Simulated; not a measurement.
C4+, configuration 1s1 2p1 (not the ground configuration). Calculated with a radial shooting solver on a logarithmic mesh with Libxc functionals: non-relativistic Kohn-Sham, PBE, spin-unpolarised, spherical densities, point nucleus.

Radial electron density D(r) = 4 pi r^2 rho(r):

```
   r/bohr * D(r) (the largest magnitude, 3.2, reaches the edge; | marks zero)
  0.01431 |  *
  0.01775 |   *
  0.02204 |    *
  0.02735 |       *
  0.03394 |          *
  0.04212 |               *
  0.05228 |                    *
  0.06489 |                           *
  0.08053 |                                   *
  0.09995 |                                           *
    0.124 |                                                  *
    0.154 |                                                      *
   0.1911 |                                                      *
   0.2371 |                                                 *
   0.2943 |                                         *
   0.3653 |                               *
   0.4533 |                       *
   0.5626 |                   *
   0.6983 |                 *
   0.8597 |                *
    1.067 |             *
    1.324 |        *
    1.644 |   *
     2.04 |*
    2.532 *
    3.142 *
      3.9 *
```

D(r) has 1 maximum, at r = 0.172 bohr.

Run time: the run behind this took 0.03 s of wall time on one thread of Arm Neoverse V2. The host was shared, so the time is rough.
